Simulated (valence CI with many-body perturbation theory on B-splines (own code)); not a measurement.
Rg XLIX: what the settings do

Computed by relativistic CI+MBPT: three valence electrons over a frozen Dirac-Fock core [Kr] 4d10 4f14, radial functions for each j: 6 s, 6 p, 5 d, 3 f, 1 g, with the one-electron correlation potential Σ1 (screened to all orders), the two-electron term Σ2, the three-electron term Σ3, Breit, model QED; selected single and double excitations, second order for the rest, scaled by the run's own slope (own B-spline code, finite nucleus).

The last digits are not significant, and no measured levels were compared; by estimate large intervals hold to a few tenths of a per cent, small ones and those within an open d or f shell to about a per cent. The list stops below the first excitations out of the core. The start configuration was taken from a lighter ion of the sequence.

The reference run has the lowest level (5s^2 5p1/2) J=1/2 and an ionisation energy of 2268.52 eV. Its largest variational space holds 1661 state functions.

Levels are named by their leading jj configuration (3d3/2^4 stands for four electrons in 3d with j = 3/2), which in mixed levels can hold well under half, so a name can repeat and another be missing. Letters in brackets count levels of one name in rising energy.

Changed runs:
A. correlating orbitals by l 3 3 3 2 1 → 4 4 5 3 0; cutoff of virtual states (hartree) 24642 → 4320
B. scale of Σ1 1 → 0; scale of Σ2 1 → 0; three-electron term on → off
C. Davidson tolerance 2e-05 → 0.0003
D. logarithmic knot step 0.27 → 0.8 (bad on purpose)

Excitation energies of the reference run in cm⁻¹, and shifts in cm⁻¹:

| Level | Reference | A | B | C | D |
| --- | --- | --- | --- | --- | --- |
| (5s 5p1/2^2) J=1/2 | 893890 | +150 | +306 | 0 | -2532 |
| (5s^2 5p3/2) J=3/2 | 2082380 | -66 | -12723 | 0 | +1517 |
| (5s 5p1/2 5p3/2) J=3/2 [a] | 2876510 | -175 | -19754 | 0 | -985 |
| (5s 5p1/2 5p3/2) J=5/2 | 2938980 | +64 | -15485 | 0 | -1005 |
| (5s 5p1/2 5p3/2) J=3/2 [b] | 3012790 | +221 | -8381 | 0 | -1062 |
| (5s 5p1/2 5p3/2) J=1/2 | 3017800 | +167 | -4771 | 0 | -1021 |
| Ionisation energy (eV) | 2268.52 | -0.04 | -4.27 | 0 | -0.20 |

No effect on these energies: C.

Cost: 5 timed runs behind this took 36 to 61 s of wall time each (median 60 s), on one thread of Arm Neoverse V2. The hosts were shared, so the times are rough.
